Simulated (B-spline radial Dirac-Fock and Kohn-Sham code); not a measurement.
ΔSCF core binding energies without Breit or QED terms, calculated with a radial atomic solver.

A sound run for the Cf⁺ ion in the configuration [Rn] 5f10 7s1: The ground state converged in 11 iterations, with total energy -33059.18582 Ha, virial ratio 1.78842 and highest orbital energy -11.32 eV. ΔSCF binding energies: K (1s) 135868.3 eV, L3 (2p3/2) 19989.2 eV, M5 (3d5/2) 4267.8 eV.

A second run, with one unsound setting: The ground state converged in 11 iterations, with total energy -33058.75798 Ha, virial ratio 1.78848 and highest orbital energy -11.34 eV. ΔSCF binding energies: K (1s) 135867.5 eV, L3 (2p3/2) 19989.2 eV, M5 (3d5/2) 4267.7 eV.

```
iter   energy (Ha)        error
   1   -33044.48056013  4.70e+00
   2   -33051.91850902  6.48e-01
   3   -33058.30039883  1.62e-01
   4   -33058.69412988  5.16e-02
   5   -33058.75279634  2.87e-02
   6   -33058.75788225  2.29e-03
   7   -33058.75796088  6.80e-04
   8   -33058.75797019  6.49e-04
   9   -33058.75797815  4.95e-05
  11   -33058.75797824  7.19e-07
```

Q: Which fault fits the second run best?
A. tolerance below the noise
B. damping too heavy
C. too few quadrature points
D. speed of light below Z

A: C. The input had points = 2: points is too small to integrate the splines.
